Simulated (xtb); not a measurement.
xtb input (GFN2-xTB):

```bash
xtb mol.xyz --gfn 2 --sp --chrg 0 --uhf 0
```
mol.xyz:
```
8

F      0.02722020    -1.74167924     0.81447315
H     -0.27119513    -0.90320344     0.48307329
C      0.58424244     1.23050143    -0.57894731
O     -0.61895812     0.56120062    -0.17895063
H      1.09338188     0.69139374    -1.38099268
H      1.22890241     1.25398798     0.29629386
H      0.37196408     2.25360901    -0.89522092
H     -1.22182479     0.50671241    -0.92812297
```

Output:

```
           -------------------------------------------------
          |                Calculation Setup                |
           -------------------------------------------------

molecular fragmentation (1/2 indicates fragments):
11222222
# atoms in fragment 1/2:     2     6
 fragment masses (1/2) :       20.01       32.04
CMA distance (Bohr)    :   5.390
constraining FC (au)   :  0.0500

           -------------------------------------------------
          |                 G F N 2 - x T B                 |
           -------------------------------------------------

        Reference                      10.1021/acs.jctc.8b01176
      * Hamiltonian:
        H0-scaling (s, p, d)           1.850000    2.230000    2.230000
        zeta-weighting                 0.500000
      * Dispersion:
        s8                             2.700000
        a1                             0.520000
        a2                             5.000000
        s9                             5.000000
      * Repulsion:
        kExp                           1.500000    1.000000
        rExp                           1.000000
      * Coulomb:
        alpha                          2.000000
        third order                    shell-resolved
        anisotropic                    true
        a3                             3.000000
        a5                             4.000000
        cn-shift                       1.200000
        cn-exp                         4.000000
        max-rad                        5.000000

          ...................................................
          :                      SETUP                      :
          :.................................................:
          :  # basis functions                  17          :
          :  # atomic orbitals                  17          :
          :  # shells                           11          :
          :  # electrons                        22          :
          :  max. iterations                   250          :
          :  Hamiltonian                  GFN2-xTB          :
          :  restarted?                      false          :
          :  GBSA solvation                  false          :
          :  PC potential                    false          :
          :  electronic temp.          300.0000000     K    :
          :  accuracy                    1.0000000          :
          :  -> integral cutoff          0.2500000E+02      :
          :  -> integral neglect         0.1000000E-07      :
          :  -> SCF convergence          0.1000000E-05 Eh   :
          :  -> wf. convergence          0.1000000E-03 e    :
          :  Broyden damping             0.4000000          :
          :  net charge                          0          :
          :  unpaired electrons                  0          :
          ...................................................

 iter      E             dE          RMSdq      gap      omega  full diag
   1    -13.5425099 -0.135425E+02  0.408E+00   12.23       0.0  T
   2    -13.5531852 -0.106753E-01  0.228E+00   11.96       1.0  T
   3    -13.5541142 -0.928968E-03  0.636E-01   11.89       1.0  T
   4    -13.5541692 -0.549854E-04  0.150E-01   11.85       1.0  T
   5    -13.5541830 -0.138332E-04  0.361E-02   11.94       1.0  T
   6    -13.5541834 -0.389618E-06  0.124E-02   11.94       2.9  T
   7    -13.5541835 -0.945174E-07  0.199E-03   11.94      17.8  T
   8    -13.5541835 -0.577147E-08  0.848E-04   11.94      41.7  T
   9    -13.5541835 -0.234695E-08  0.147E-04   11.94     240.2  T

   *** convergence criteria satisfied after 9 iterations ***

         #    Occupation            Energy/Eh            Energy/eV
      -------------------------------------------------------------
         1        2.0000           -0.7439051             -20.2427
       ...           ...                  ...                  ...
         5        2.0000           -0.5596483             -15.2288
         6        2.0000           -0.5496883             -14.9578
         7        2.0000           -0.5024384             -13.6720
         8        2.0000           -0.4836793             -13.1616
         9        2.0000           -0.4499769             -12.2445
        10        2.0000           -0.4471304             -12.1670
        11        2.0000           -0.4469292             -12.1616 (HOMO)
        12                         -0.0081813              -0.2226 (LUMO)
        13                          0.0987636               2.6875
        14                          0.1472580               4.0071
        15                          0.1801667               4.9026
        16                          0.1978235               5.3831
        17                          0.2680005               7.2927
      -------------------------------------------------------------
                  HL-Gap            0.4387479 Eh           11.9389 eV
             Fermi-level           -0.2275552 Eh           -6.1921 eV

 SCC (total)                   0 d,  0 h,  0 min,  0.003 sec
 SCC setup                      ...        0 min,  0.000 sec (  3.877%)
 Dispersion                     ...        0 min,  0.000 sec (  1.133%)
 classical contributions        ...        0 min,  0.000 sec (  0.804%)
 integral evaluation            ...        0 min,  0.000 sec ( 11.533%)
 iterations                     ...        0 min,  0.002 sec ( 55.449%)
 molecular gradient             ...        0 min,  0.001 sec ( 24.464%)
 printout                       ...        0 min,  0.000 sec (  2.373%)

         :::::::::::::::::::::::::::::::::::::::::::::::::::::
         ::                     SUMMARY                     ::
         :::::::::::::::::::::::::::::::::::::::::::::::::::::
         :: total energy             -13.464851983559 Eh    ::
         :: gradient norm              0.015445942277 Eh/a0 ::
         :: HOMO-LUMO gap             11.938938446770 eV    ::
         ::.................................................::
         :: SCC energy               -13.554183120533 Eh    ::
         :: -> isotropic ES            0.045068831771 Eh    ::
         :: -> anisotropic ES          0.000732826353 Eh    ::
         :: -> anisotropic XC         -0.000574531440 Eh    ::
         :: -> dispersion             -0.001828523654 Eh    ::
         :: repulsion energy           0.089331136974 Eh    ::
         :: add. restraining           0.000000000000 Eh    ::
         :: total charge               0.000000000000 e     ::
         :::::::::::::::::::::::::::::::::::::::::::::::::::::

           -------------------------------------------------
          |                Property Printout                |
           -------------------------------------------------

    * Orbital Energies and Occupations

         #    Occupation            Energy/Eh            Energy/eV
      -------------------------------------------------------------
         1        2.0000           -0.7439051             -20.2427
         2        2.0000           -0.7235402             -19.6885
         3        2.0000           -0.6471000             -17.6085
         4        2.0000           -0.6000152             -16.3272
         5        2.0000           -0.5596483             -15.2288
         6        2.0000           -0.5496883             -14.9578
         7        2.0000           -0.5024384             -13.6720
         8        2.0000           -0.4836793             -13.1616
         9        2.0000           -0.4499769             -12.2445
        10        2.0000           -0.4471304             -12.1670
        11        2.0000           -0.4469292             -12.1616 (HOMO)
        12                         -0.0081813              -0.2226 (LUMO)
Note: The following floating-point exceptions are signalling: IEEE_DENORMAL
normal termination of xtb
        13                          0.0987636               2.6875
        14                          0.1472580               4.0071
        15                          0.1801667               4.9026
        16                          0.1978235               5.3831
        17                          0.2680005               7.2927
      -------------------------------------------------------------
                  HL-Gap            0.4387479 Eh           11.9389 eV
             Fermi-level           -0.2275552 Eh           -6.1921 eV

     #   Z          covCN         q      C6AA      α(0)
     1   9 F        0.739    -0.455    14.243     4.457
     2   1 H        0.740     0.399     0.498     1.114
     3   6 C        3.621     0.026    20.595     6.543
     4   8 O        1.653    -0.428    21.405     6.245
     5   1 H        0.924     0.045     2.386     2.416
     6   1 H        0.925     0.073     2.054     2.241
     7   1 H        0.924     0.043     2.415     2.430
     8   1 H        0.805     0.298     0.726     1.338

 Mol. C6AA /au·bohr⁶  :        357.715123
 Mol. C8AA /au·bohr⁸  :       6646.968437
 Mol. α(0) /au        :         26.785433

Wiberg/Mayer (AO) data.
largest (>0.10) Wiberg bond orders for each atom

 ---------------------------------------------------------------------------
     #   Z sym  total        # sym  WBO       # sym  WBO       # sym  WBO
 ---------------------------------------------------------------------------
     1   9 F    0.793 --     2 H    0.759
     2   1 H    0.841 --     1 F    0.759
     3   6 C    3.939 --     4 O    0.987     7 H    0.984     5 H    0.983
                             6 H    0.983
     4   8 O    2.027 --     3 C    0.987     8 H    0.899
     5   1 H    0.998 --     3 C    0.983
     6   1 H    0.995 --     3 C    0.983
     7   1 H    0.998 --     3 C    0.984
     8   1 H    0.911 --     4 O    0.899
 ---------------------------------------------------------------------------

Topologies differ in total number of bonds
Writing topology from bond orders to xtbtopo.mol

molecular dipole:
                 x           y           z       tot (Debye)
 q only:       -0.096       1.120      -0.890
   full:       -0.211       1.410      -1.213       4.758
molecular quadrupole (traceless):
                xx          xy          yy          xz          yz          zz
 q only:        2.732       1.519      -3.753       0.881       1.362       1.021
  q+dip:        2.826       1.018      -4.871       1.716       1.993       2.045
   full:        3.225       1.457      -5.067       1.592       1.854       1.843

           -------------------------------------------------
          | TOTAL ENERGY              -13.464851983559 Eh   |
          | GRADIENT NORM               0.015445942277 Eh/α |
          | HOMO-LUMO GAP              11.938938446770 eV   |
           -------------------------------------------------

------------------------------------------------------------------------
------------------------------------------------------------------------
 total:
 SCF:
```
